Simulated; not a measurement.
`CC(F)[TeH]` + `[Se]=CBr` → `[Se]=C[TeH]` + `CC(F)Br` at 600 K and 1 bar (formal exchange of groups at a Te–C bond).

Gas-phase electronic energies from the program, PBE0-D4/def2-TZVP geometries. CCSD(T)/CBS is the MP2 limit (def2-TZVPP, def2-QZVPP) plus CCSD(T) − MP2 in def2-TZVPP, frozen cores. def2 core potentials past Kr. For Br, Se, Te outer-core shells are correlated without core-valence functions, which leaves a few kJ/mol of doubt a bond. Scalar relativity is left out up to krypton.

| species | CCSD(T)/CBS energy (Eh) | H − E (kJ/mol) | S (J/(mol·K)) |
| --- | --- | --- | --- |
| `CC(F)[TeH]` | -446.61300 | 218.9 | 408.8 |
| `[Se]=CBr` | -5012.63728 | 71.3 | 334.4 |
| `[Se]=C[TeH]` | -2707.64235 | 94.5 | 363.4 |
| `CC(F)Br` | -2751.62079 | 196.3 | 367.5 |

H − E and S are ideal-gas, rigid-rotor, harmonic terms from PBE0-D4/def2-TZVP, for one conformer and one mirror image of each species. 1 Eh = 2625.50 kJ/mol, R = 8.31446 J/(mol·K).

Question: By hand: ΔE, ΔH, ΔS and ΔG.

Answer: ΔE = (-2707.64235) + (-2751.62079) − (-446.61300) − (-5012.63728) = -0.01286 Eh = -33.8 kJ/mol. Δ(H − E) = 94.5 + 196.3 − 218.9 − 71.3 = 0.6, so ΔH = -33.2 kJ/mol. ΔS = 363.4 + 367.5 − 408.8 − 334.4 = -12.3 J/(mol·K). ΔG = -33.2 − 600 × (-12.3)/1000 = -25.8 kJ/mol.

Question: By hand: the equilibrium constant, and the temperature at which ΔG would vanish if ΔH and ΔS stayed fixed.

Answer: log₁₀ K = −ΔG/(RT ln 10) = 2.2. ΔG = 0 at ΔH/ΔS = 2699 K, far beyond where these terms or the molecules hold.

The number of gas molecules stays the same, so ΔS is small and ΔH decides. A doubt of 5 kJ/mol in ΔE shifts log₁₀ K by 0.4 here. Other conformers and mirror images would add mixing entropy, several J/(mol·K) or more a flexible species. These are equilibria of isolated gas molecules and say nothing of rates. Largest T1 diagnostic: 0.015 (customary marks: 0.02 for closed shells, 0.045 for open ones).

Wall times of runs on species here (4 to 9 atoms): PBE0-D4/def2-TZVPP single point (4 runs), 2.4 to 3.4 s each; MP2/def2-QZVPP single point (4 runs), 14 to 25 s each; PBE0-D4/def2-TZVP relaxation (4 runs), 17 to 33 s each; CCSD(T)/def2-TZVPP single point (4 runs), 34 s to 2.4 min each; PBE0-D4/def2-TZVP vibrational analysis (4 runs), 56 s to 2.1 min each. They ran on 2 to 4 threads of various AMD EPYC and Arm Neoverse processors (where recorded). Some hosts were shared, so the times are rough. The program was a development build.
